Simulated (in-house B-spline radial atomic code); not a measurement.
Whole-atom quantities along the 25-electron series, configuration 1s2 2s2 2p6 3s2 3p6 3d3/2(4) 3d5/2(3). Breit and QED terms are first order and not part of the total energy; the density at the nucleus is averaged over the nuclear charge. Computed with a B-spline radial code for spherical atoms: Dirac-Hartree-Fock, jj configuration that fills j = l - 1/2 first, finite nuclei.

```csv
ion,Z,E/Z² (Eh),Σ<r²> (bohr²),n(0)/Z³ (bohr⁻³),Lamb diamagnetic shielding (ppm),repulsion over attraction,Breit energy (eV),self-energy (eV),vacuum polarisation (eV)
Pt53+,78,-2.6361,0.55093,3.7639,8403.22,0.061527,509.75,463.88,-88.826
Au54+,79,-2.6463,0.53312,3.9229,8557.91,0.06065,532.2,487.66,-94.761
Hg55+,80,-2.6566,0.51609,4.0854,8714.79,0.059789,555.38,512.48,-101.06
Tl56+,81,-2.6669,0.49981,4.262,8874.02,0.058944,579.31,538.4,-107.75
Pb57+,82,-2.6773,0.48422,4.4436,9035.64,0.058115,604,565.45,-114.86
Bi58+,83,-2.6877,0.46928,4.6372,9199.79,0.057299,629.48,593.68,-122.41
Po59+,84,-2.6982,0.45497,4.8329,9366.49,0.056498,655.77,623.15,-130.41
At60+,85,-2.7087,0.44124,5.0671,9536.13,0.05571,682.91,653.89,-138.98
Rn61+,86,-2.7193,0.42807,5.236,9708.01,0.054937,710.86,685.95,-147.91
Fr62+,87,-2.7301,0.41542,5.4818,9883.38,0.054174,739.73,719.43,-157.55
Ra63+,88,-2.7409,0.40327,5.7311,10061.8,0.053423,769.49,754.39,-167.77
Ac64+,89,?,?,?,?,?,?,?,?
Th65+,90,-2.7629,0.38035,6.2666,10428.4,0.051955,831.83,829.04,-190.19
Pa66+,91,-2.7741,0.36954,6.6316,10617.6,0.051234,864.52,868.9,-202.69
U67+,92,-2.7853,0.35914,6.8595,10809.1,0.050529,898.12,910.52,-215.55
Np68+,93,?,?,?,?,?,?,?,?
Pu69+,94,-2.8084,0.33945,7.549,11205.6,0.049139,968.61,999.7,-244.35
Am70+,95,-2.8201,0.33014,7.9331,11410.3,0.048458,1005.52,1047.38,-260.2
Cm71+,96,-2.8321,0.32115,8.4308,11620.4,0.04778,1043.66,1097.25,-277.41
Bk72+,97,-2.8442,0.31248,8.8824,11834.6,0.047113,1082.93,1149.34,-295.5
Cf73+,98,?,?,?,?,?,?,?,?
Es74+,99,-2.8689,0.29603,9.8389,12277.7,0.045803,1165.19,1260.59,-335.28
Fm75+,100,-2.8816,0.28822,10.343,12507.1,0.045159,1208.26,1320.03,-357.13
```

(1) Fill in the row of Ac64+.

(2) Fill in the row of Np68+.

(3) Fill in the row of Cf73+.

(4) With what power of Z does the column «Breit energy (eV)» change over this range?

Results:

(1) E/Z² (Eh): -2.7519; Σ<r²> (bohr²): 0.39159; n(0)/Z³ (bohr⁻³): 6.0374; Lamb diamagnetic shielding (ppm): 10243.8; repulsion over attraction: 0.052682; Breit energy (eV): 800.21; self-energy (eV): 790.91; vacuum polarisation (eV): -178.75.

(2) E/Z² (Eh): -2.7969; Σ<r²> (bohr²): 0.34911; n(0)/Z³ (bohr⁻³): 7.29; Lamb diamagnetic shielding (ppm): 11006.3; repulsion over attraction: 0.049825; Breit energy (eV): 932.9; self-energy (eV): 954.12; vacuum polarisation (eV): -229.78.

(3) E/Z² (Eh): -2.8565; Σ<r²> (bohr²): 0.30411; n(0)/Z³ (bohr⁻³): 9.3346; Lamb diamagnetic shielding (ppm): 12053.4; repulsion over attraction: 0.046455; Breit energy (eV): 1123.41; self-energy (eV): 1203.75; vacuum polarisation (eV): -314.7.

(4) A fit of the logarithm of its size against log Z from Z = 78 to 100 has slope 3.47.

Run times: 23 timed runs behind this needed 0.24 to 0.93 s of wall time each (median 0.37 s), on one thread (processor not recorded).
